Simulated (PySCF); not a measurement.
C₂HF₃Si. Atoms are numbered in the order given.

```xyz
7

C      0.0000     0.0000     2.6911
C      0.0000     0.0000     1.4760
Si     0.0000     0.0000    -0.3232
F      1.2935    -0.7468    -0.8980
F      0.0000     1.4937    -0.8980
F     -1.2935    -0.7468    -0.8980
H      0.0000     0.0000     3.7670
```

Geometry optimised at B3LYP-D3(BJ)/def2-SVP.

Level of theory: PySCF with M06-2X/def2-TZVP.

ESP charges are fitted to the potential on shells at 1.4 to 2.0 van der Waals radii. Atomic charges (e):

| atom | Löwdin | Mulliken | meta-Löwdin | IAO | ESP fit |
|---|---|---|---|---|---|
| C1 | -0.03 | -0.14 | -0.08 | -0.11 | -0.20 |
| C2 | -0.18 | -0.19 | -0.37 | -0.42 | -0.30 |
| Si3 | -0.05 | 1.01 | 1.73 | 1.90 | 1.11 |
| F4 | 0.04 | -0.30 | -0.49 | -0.53 | -0.30 |
| F5 | 0.04 | -0.30 | -0.49 | -0.53 | -0.30 |
| F6 | 0.04 | -0.30 | -0.49 | -0.53 | -0.30 |
| H7 | 0.14 | 0.22 | 0.19 | 0.22 | 0.30 |

Computed Mayer and Wiberg (Löwdin basis) orders of the bonds:
```
bond    Mayer  Wiberg
------  -----  ------
C1–C2    2.97    2.99
C2–Si3   1.03    1.12
Si3–F4   1.13    1.71
Si3–F5   1.13    1.71
Si3–F6   1.13    1.71
C1–H7    0.89    0.91
```
